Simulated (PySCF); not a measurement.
Several orderings of computed values.

All species are isolated and taken at one optimised geometry, non-relativistic unless stated. Electronic properties by PySCF.

The conformers computed, where there is a choice (atom-mapped SMILES and torsion angles):
- `[CH3:1][CH2:2][c:3]1[cH:4][cH:5][nH+:6][cH:7][cH:8]1`: C1–C2–C3–C4 -89°
- `[NH2:1][CH2:2][SiH2:3][NH2:4]`: N1–C2–Si3–N4 55°, H–N1–C2–Si3 61°, H–N1–C2–Si3 -56°, H–N4–Si3–C2 -174°, H–N4–Si3–C2 49°
- `[CH:1]#[C:2]/[CH:3]=[N+:4](/[CH3:5])[CH2:6][CH:7]=[CH2:8]`: C3–N4–C6–C7 98°, N4–C6–C7–C8 120°
- `[CH:1]#[C:2][Si@@H:3]([O:4][SiH3:5])[S:6][CH3:7]`: C2–Si3–O4–Si5 81°, C2–Si3–S6–C7 57°
- `[cH:1]1[p:2][c:3]([CH:4]2[CH2:5][CH2:6]2)[cH:7][s:8]1`: P2–C3–C4–C5 36°
- `[CH2:1]=[CH:2][C:3](=[CH2:4])[C:5](=[CH2:6])[CH2:7][NH:8]`: C1–C2–C3–C4 167°, C2–C3–C5–C6 -55°, C3–C5–C7–N8 -148°, H–N8–C7–C5 0°

Question: Rank by HOMO energy, lowest first (PBE0/def2-SVPD at GFN2-xTB geometries).
A. `C#C[Si@@H](O[SiH3])SC`
B. `C=CC/[N+](C)=C\C#C`
C. `CCc1cc[nH+]cc1`
D. `NC[SiH2]N`

Answer: C (-13.09 eV), B (-11.98 eV), A (-6.91 eV), D (-6.40 eV).

Question: By how much do the two ends of that ranking differ?

Answer: By 6.69 eV, between `NC[SiH2]N` and `CCc1cc[nH+]cc1`.

Question: Rank by electronic spatial extent ⟨r²⟩ about the centre of nuclear charge, lowest first (PBE0/def2-SVPD at GFN2-xTB geometries).
A. `CCc1cc[nH+]cc1`
B. `C#C/C=[N+](/C)CC=C`
C. `NC[SiH2]N`
D. `[Si@H](SC)(C#C)O[SiH3]`

Answer: C (461 bohr²), A (990 bohr²), B (1123 bohr²), D (1647 bohr²).

Question: By how much do the two ends of that ranking differ?

Answer: By 1186 bohr², between `C#C[Si@@H](O[SiH3])SC` and `NC[SiH2]N`.

Question: Rank by lowest triplet excitation (Tamm–Dancoff), highest first (TDA PBE0/def2-SVPD at GFN2-xTB geometries).
A. `NC[SiH2]N`
B. `C#C[Si@@H](O[SiH3])SC`
C. `CCc1cc[nH+]cc1`
D. `C=CC/[N+](C)=C\C#C`

Answer: A (5.44 eV), B (4.67 eV), C (4.26 eV), D (3.16 eV).

Question: By how much do the two ends of that ranking differ?

Answer: By 2.28 eV, between `NC[SiH2]N` and `C#C/C=[N+](/C)CC=C`.

Question: Rank by HOMO–LUMO gap, highest first (PBE0/def2-SVPD at GFN2-xTB geometries).
A. `C#C/C=[N+](/C)CC=C`
B. `[SiH3]O[Si@H](C#C)SC`
C. `NC[SiH2]N`
D. `CCC1=CC=[NH+]C=C1`

Answer: C (6.74 eV), D (6.54 eV), B (6.18 eV), A (4.57 eV).

Question: Give the two extremes of that set in kcal/mol.

Answer: `C#C/C=[N+](/C)CC=C`: 105 kcal/mol; `NC[SiH2]N`: 155 kcal/mol.

Question: Rank by static isotropic polarisability, lowest first (PBE0/def2-SVPD at GFN2-xTB geometries).
A. `NC[SiH2]N`
B. `C#C/C=[N+](/C)CC=C`
C. `C#C[Si@@H](O[SiH3])SC`
D. `CCc1cc[nH+]cc1`

Answer: A (58.2 au), D (81.4 au), B (89.2 au), C (107.4 au).

Question: Rank by smallest rotational constant, lowest first (GFN2-xTB).
A. `c1pc(C2CC2)cs1`
B. `C#C[c-]1cccc1`
C. `C(C=C)/[N+](=C\C#C)C`
D. `O([SiH3])[Si@@H](SC)C#C`
E. `C=CC(=C)C(=C)C[NH]` [radical]

Answer: D (0.708 GHz), A (0.836 GHz), C (1.036 GHz), E (1.228 GHz), B (1.618 GHz).

Question: Give the two extremes of that set in cm⁻¹.

Answer: `C#C[Si@@H](O[SiH3])SC`: 0.0236 cm⁻¹; `C#C[c-]1cccc1`: 0.0540 cm⁻¹.

Time and hardware: 7 timed runs behind this (inputs of 12 to 18 atoms) needed 9.7 to 72 s of wall time each (median 49 s), on one thread of various AMD EPYC, Arm Neoverse and Intel Xeon processors (where recorded). Some hosts were shared, so the times are rough.
